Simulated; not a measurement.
Reactions of C2H7FSi, SMILES `FCC[SiH3]`.

Gas-phase electronic energies from the program, PBE0-D4/def2-TZVP geometries. CCSD(T)/CBS adds triple-zeta CCSD(T) − MP2 to the extrapolated MP2 energy (def2 sets, frozen cores). This one scheme is used for every species. Functionals use def2-TZVPP. B3LYP here is the variant with VWN-RPA as its local correlation; programs differ in this. Elements past krypton have def2 core potentials. For Br, I, Se outer-core shells are correlated without core-valence functions, which leaves a few kJ/mol of doubt a bond. Scalar relativity is left out up to krypton. Each species was taken in one conformer, which may not be the lowest.

| reaction | ωB97M-V (eV) | MP2/CBS(def2) (eV) | B3LYP-D4 (eV) | CCSD(T)/CBS(def2) (eV) |
| --- | --- | --- | --- | --- |
| `FCC[SiH3]` + `O[SiH](Br)O[SiH3]` → `[SiH3]O[SiH](Br)O[SiH3]` + `CCF` | -1.17 | -1.23 | -1.25 | -1.21 |
| `FCC[SiH3]` + H₂Se → `[SiH3]CC[SeH]` + H–F | -0.27 | -0.58 | -0.28 | -0.43 |
| `FCC[SiH3]` + `OCS` → `FCOCS` + `C[SiH3]` | -0.07 | -0.01 | -0.09 | -0.03 |
| `FCC[SiH3]` + `O[Si]1(O)CO1` → `O[Si]1(O[SiH3])CO1` + `CCF` | -1.15 | -1.19 | -1.22 | -1.18 |
| `FCC[SiH3]` + `OCF` → `FCOC[SiH3]` + `CF` | 0.69 | 0.77 | 0.63 | 0.72 |
| `FCC[SiH3]` + `CN[SiH](N)F` → `CN[SiH](N)[SiH3]` + `FCCF` | 2.65 | 2.83 | 2.52 | 2.67 |
| `FCC[SiH3]` + HI → `FCCI` + SiH₄ | 0.39 | 0.26 | 0.34 | 0.30 |
| `FCC[SiH3]` + HBr → `FCBr` + `C[SiH3]` | 0.17 | 0.16 | 0.12 | 0.18 |
| `FCC[SiH3]` + `NC(O)(O)F` → `OC(O)(F)N[SiH3]` + `CCF` | -0.53 | -0.58 | -0.56 | -0.54 |
| `FCC[SiH3]` + `O[SiH2]S` → `O[SiH2]SC[SiH3]` + `CF` | 0.33 | 0.25 | 0.28 | 0.29 |

Largest T1 diagnostic: 0.012, for `O[Si]1(O)CO1`.

Wall times of runs on species here (2 to 15 atoms): PBE0-D4/def2-TZVPP single point (27 runs), 0.15 to 7 s each on 2 to 4 threads, plus one NVIDIA H100 GPU for 3 of the runs; PBE0-D4/def2-TZVP vibrational analysis (20 runs), 1.2 s to 3.3 min each on 2 to 4 threads. They ran on various AMD EPYC, Arm Neoverse and Intel Xeon processors (where recorded). Some hosts and some GPUs were shared with other jobs. The program was a development build.
